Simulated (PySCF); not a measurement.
Species: B3N3 cluster started as a six-membered ring, charge 0, multiplicity 1, gas phase. Level: ωB97X-D3(BJ)/def2-SVP // PBE0-D3(BJ)/def2-SVP (PySCF). The multiplicity was assumed; other spin states weren't computed. The geometry has D3h symmetry (within 0.05 Å) and had no frequency check at the DFT level, so a distortion to lower symmetry isn't ruled out. 1 Ha = 27.2114 eV.

Relaxed geometry of the parent:
```xyz
6

B      1.0913    -0.0008     0.0034
N      0.7596     1.3135     0.0028
B     -0.5450     0.9455    -0.0013
N     -1.5174     0.0010    -0.0046
B     -0.5463    -0.9447    -0.0020
N      0.7578    -1.3146     0.0019
```

```csv
state (all at the geometry of the parent),total energy (Ha)
"parent, N electrons",-238.76545
N − 1 electrons,-238.34847
N + 1 electrons,-238.78621
```

The lowest singlet excitation (Tamm–Dancoff, same level and geometry) is 4.65 eV; the HOMO lies at -11.28 eV against the vacuum level. Excitations are Tamm–Dancoff values on a coarser integration grid. The basis has no diffuse functions, so Rydberg states are missing or too high.

### Question
Work out the vertical ionisation energy, the vertical electron affinity and the fundamental gap. How much is the lowest singlet exciton bound, and how far is −ε(HOMO) from the ionisation energy?

### Answer
IE = E(N − 1) − E(N) = 0.41698 Ha = 11.35 eV. EA = E(N) − E(N + 1) = 0.02076 Ha = 0.56 eV. Both are measured against an electron at rest far away. Fundamental gap IE − EA = 10.79 eV. The basis has no diffuse functions, which puts the anion too high, so the affinity is too small and the gap too large. Exciton binding = fundamental gap − S1 = 10.79 − 4.65 = 6.14 eV for the lone molecule; screening in a film lowers it. IE − (−ε(HOMO)) = 11.35 − 11.28 = 0.07 eV, which is zero for the exact functional.
